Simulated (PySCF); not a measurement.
Cu(hfac)(C3H6), C8H7CuF6O2 (singlet state).
SMILES: `C[CH]1=[CH2]->[Cu]<-12[O]C(=CC(=[O]->2)C(F)(F)F)C(F)(F)F`

The closed-shell ground state was solved at several levels (PySCF, density fitting, gas phase, non-relativistic). Geometry: PBE0-D3(BJ)/def2-SVP; no solvent, vibrations or thermal averaging.

```json
{"level": "B3LYP/pcSseg-1 (pcSseg-2 on Cu)", "basis functions": "380", "total energy (Eh)": "-2699.1681", "HOMO (eV)": "-7.16", "LUMO (eV)": "-2.44", "gap (eV)": "4.72", "dipole (D)": "4.11"}
{"level": "CAM-B3LYP/def2-SVPD", "basis functions": "434", "total energy (Eh)": "-2697.9615", "HOMO (eV)": "-8.78", "LUMO (eV)": "-1.34", "gap (eV)": "7.44", "dipole (D)": "4.33"}
{"level": "PBE0/pcSseg-1 (pcSseg-2 on Cu)", "basis functions": "380", "total energy (Eh)": "-2697.7822", "HOMO (eV)": "-7.41", "LUMO (eV)": "-2.26", "gap (eV)": "5.15", "dipole (D)": "4.16"}
```

Problem. Estimate the row for PBE/pcSseg-1 (pcSseg-2 on Cu), a basis of 380 functions; the other rows only guide the guess.

Solution. Total energy -2697.8033 Eh, HOMO -5.95 eV, LUMO -3.07 eV, gap 2.88 eV, dipole 3.82 D.

Problem. Over all these levels, which gives the widest orbital gap and which the narrowest?

Solution. CAM-B3LYP/def2-SVPD (range-separated hybrid) has the widest, 7.44 eV, and PBE/pcSseg-1 (pcSseg-2 on Cu) (GGA) the narrowest, 2.88 eV. Functional and basis both differ between the two, so the spread mixes both effects.

Problem. In the pcSseg-1 (pcSseg-2 on Cu) basis, how does the gap go with the fixed share of exact exchange?

Solution. PBE (0 %) 2.88 eV; B3LYP (20 %) 4.72 eV; PBE0 (25 %) 5.15 eV. Each rise in the share widens the gap here.

Problem. How far do the dipole and the HOMO energy spread over the levels?

Solution. The dipole runs from 3.82 to 4.33 D (mean 4.10 D) and the HOMO from -8.78 to -5.95 eV.

Wall-clock times with 24 atoms in the input: B3LYP/pcSseg-1 Cu:pcSseg-2 NMR shielding, 3.2 min; PBE0/pcSseg-1 Cu:pcSseg-2 NMR shielding, 4 min; PBE/pcSseg-1 Cu:pcSseg-2 NMR shielding, 4.4 min; TDDFT CAM-B3LYP/def2-SVPD, 8.4 min. They ran on 2 threads of Intel Xeon Platinum 8259CL. The times give a sense of scale, and aren't a controlled comparison. The hosts were shared with other jobs.
